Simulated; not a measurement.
The same substitution along the group F, Cl, Br.

Isolated molecules relaxed with PBE0-D4/def2-TZVP; ΔE leaves out vibrations. CBS: MP2 limit from def2 TZ/QZ plus the TZ coupled-cluster correction, frozen cores. This one scheme is used for every species. DFT in def2-TZVPP. For Br outer-core shells are correlated without core-valence functions, which leaves a few kJ/mol of doubt a bond. Scalar relativity is left out up to krypton. Each species was taken in one conformer, which may not be the lowest.

```csv
reaction,CCSD/CBS(def2) (eV),r2SCAN-D4 (eV),PBE-D4 (eV),HF/CBS(def2) (eV),CCSD(T)/CBS(def2) (eV)
`C[SiH2][SiH2]F` + `C=C(O)[SiH3]` → `C=C([SiH3])OC` + `F[SiH2][SiH3]`,0.74,0.75,0.74,0.62,0.74
`C[SiH2][SiH2]Cl` + `C=C(O)[SiH3]` → `C=C([SiH3])OC` + `[SiH3][SiH2]Cl`,0.76,0.76,0.76,0.63,0.76
`C[SiH2][SiH2]Br` + `C=C(O)[SiH3]` → `C=C([SiH3])OC` + `[SiH3][SiH2]Br`,0.77,0.77,0.77,0.63,0.77
```

Largest T1 diagnostic: 0.013, for `C=C(O)[SiH3]`.

Wall times of runs on species here: PBE0-D4/def2-TZVP vibrational analysis (6 runs), 40 s to 7.8 min each. They ran on 2 to 4 threads of AMD EPYC 7B13 or Arm Neoverse V2 (where recorded). Some shared hosts; development build.
